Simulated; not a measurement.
Mulliken charges of `OC1(O)CB1F` from B3LYP/def2-TZVPP (PBE0-D4/def2-TZVP geometry).

```tsv
atom	x (Å)	y (Å)	z (Å)	charge (e)
O1	-0.871	-1.228	0.756	-0.297
C2	-0.341	-0.366	-0.190	0.200
O3	0.007	-0.937	-1.403	-0.297
C4	0.634	0.743	0.355	-0.335
B5	-0.756	1.106	-0.162	0.402
F6	-1.631	2.044	-0.391	-0.230
H7	-0.152	-1.719	1.172	0.168
H8	0.856	-1.385	-1.308	0.168
H9	0.826	0.733	1.426	0.110
H10	1.512	0.956	-0.252	0.110
```

Task: By hand: the dipole of these point charges (1 e Å = 4.8032 D).

Result: Σ q r = (0.423, -0.040, 0.166) e Å, of length 0.456 e Å = 2.19 D.

Task: How does the dipole of the full density compare? (Estimate.)

Result: the program gave: (0.632, -0.124, 0.240) e Å, 3.30 D; the point charges give 0.66 times that, at 5° from its direction.

Point charges leave out the atoms' own dipoles, such as those of lone pairs, and Mulliken's split depends on the basis, so the two needn't agree.

B3LYP here is the variant with VWN-RPA as its local correlation; programs differ in this.

Wall times of runs on this molecule (10 atoms): PBE0-D4/def2-TZVPP single point, 2.5 s; PBE0-D4/def2-TZVP relaxation, 18 s; PBE0-D4/def2-TZVP vibrational analysis, 1.8 min. They ran on 4 threads of Arm Neoverse V1 (where recorded). Some hosts were shared, so the times are rough. The program was a development build.
